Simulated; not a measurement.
Consider the isomerisation: `C[SiH2]C=C(F)F` → `F/C=C(\[SiH3])CF`.

Isolated molecules relaxed with PBE0-D4/def2-TZVP; ΔE leaves out vibrations. CBS: MP2 limit from def2 TZ/QZ plus the TZ coupled-cluster correction, frozen cores. Each species was taken in one conformer, which may not be the lowest.

```json
{"species": "`C[SiH2]C=C(F)F`", "CCSD(T)/CBS(def2) energy (Eh)": "-606.41343"}
{"species": "`F/C=C(\\[SiH3])CF`", "CCSD(T)/CBS(def2) energy (Eh)": "-606.38684"}
```

**Question.** Work out ΔE.

**Answer.** ΔE = (-606.38684) − (-606.41343) = 0.02659 Eh = +0.72 eV.

Largest T1 diagnostic among the species: 0.012.

In def2-TZVPP, CCSD(T) changes the Hartree–Fock value by +0.04 eV (the triples alone add +0.01 eV) and MP2 changes it by +0.09 eV.

Wall times of runs on species here: CCSD(T)/def2-TZVPP single point (2 runs), 6.2 to 9.4 min each. They ran on 4 threads of Arm Neoverse N1 or Arm Neoverse V1. Shared hosts; development build.
